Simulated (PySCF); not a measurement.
C6H7N, SMILES Nc1ccccc1 (B3LYP/def2-SVP optimised geometry):

```
14

N     -1.440     1.880     0.000
C     -0.727     0.688     0.000
C     -1.393    -0.554     0.051
C     -0.672    -1.747     0.102
C      0.727    -1.740     0.103
C      1.394    -0.511     0.051
C      0.683     0.688     0.000
H     -0.953     2.696    -0.351
H     -2.402     1.829    -0.315
H     -2.487    -0.576     0.054
H     -1.214    -2.696     0.140
H      1.288    -2.676     0.142
H      2.487    -0.483     0.049
H      1.219     1.641    -0.037
```

Method: B3LYP/def2-TZVP (PySCF).

Task: What are the frontier orbital energies and the dipole moment?

Result: HOMO-2 -8.57 eV, HOMO-1 -6.86 eV, HOMO -5.68 eV, LUMO -0.28 eV, LUMO+1 0.14 eV; dipole moment 1.74 D.

On the same geometry PBE/def2-TZVP run with PySCF gives HOMO-2 -7.47 eV, HOMO-1 -6.05 eV, HOMO -4.87 eV, LUMO -0.96 eV, LUMO+1 -0.55 eV; dipole moment 1.85 D.

Meta-Löwdin charges at B3LYP/def2-TZVP: N1 -0.45, C2 0.13, C3 -0.17, C4 -0.10, C5 -0.15, C6 -0.10, C7 -0.17, H8 0.23, H9 0.23, H10 0.11, H11 0.11, H12 0.11, H13 0.11, H14 0.11.
